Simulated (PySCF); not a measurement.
Numbering as in the mapped SMILES `[CH3:1][N:2]([CH3:3])[c:4]1[cH:5][cH:6][cH:7][n:8][cH:9]1`; H(Xn) means a hydrogen on atom n.

Calculated, not measured (PySCF 2.14): structure optimised with GFN2-xTB, shieldings: GIAO PBE0/pcSseg-1. A single conformation, in vacuum, equivalent nuclei averaged, non-relativistic Hamiltonian.

References, each an isolated molecule treated in the same way: 13C and 1H against TMS; NH3 for 15N.

```
      atoms  nucleus  count  δ (ppm)
      C1/C3      13C      2        ?
         N8      15N      1    362.7
      H(C9)       1H      1     8.24
         C9      13C      1        ?
      H(C7)       1H      1     8.34
         C7      13C      1    142.9
      H(C6)       1H      1     7.27
         C6      13C      1    128.3
      H(C5)       1H      1     6.81
         C5      13C      1        ?
H(C1)/H(C3)       1H      6     3.10
         C4      13C      1    147.0
         N2      15N      1        ?
```

**Question.** Estimate the values marked ?.

**Answer.** 
- C9: 137.6 ppm, aromatic CH next to a ring nitrogen
- C5: 120.0 ppm, aromatic CH; resonance donation from the substituent shields this position
- C1/C3: 42.2 ppm, methyl carbon bonded to N; pulled downfield by the heteroatom
- N2: 61.4 ppm, aniline-type nitrogen

Shifts are as computed. Against solution values, carbons near 30 ppm lie about +3 ppm off and those near 130 ppm about +5 ppm. Of 1211 compounds with measured shifts, 218 miss one by over three times the rms of a fit or turn the order of signals round; such compounds aren't used in these exercises. Experimental scales use liquid or dissolved standards, which lie at an offset from isolated NH3 (liquid NH3: subtract about 20 ppm). Unscaled 15N shifts of sp2 nitrogen come out 20 to 40 ppm too high even then.

The PBE0/pcSseg-1 NMR shielding run behind this (19 atoms in its input) needed 28 s of wall time on one thread (processor not recorded).
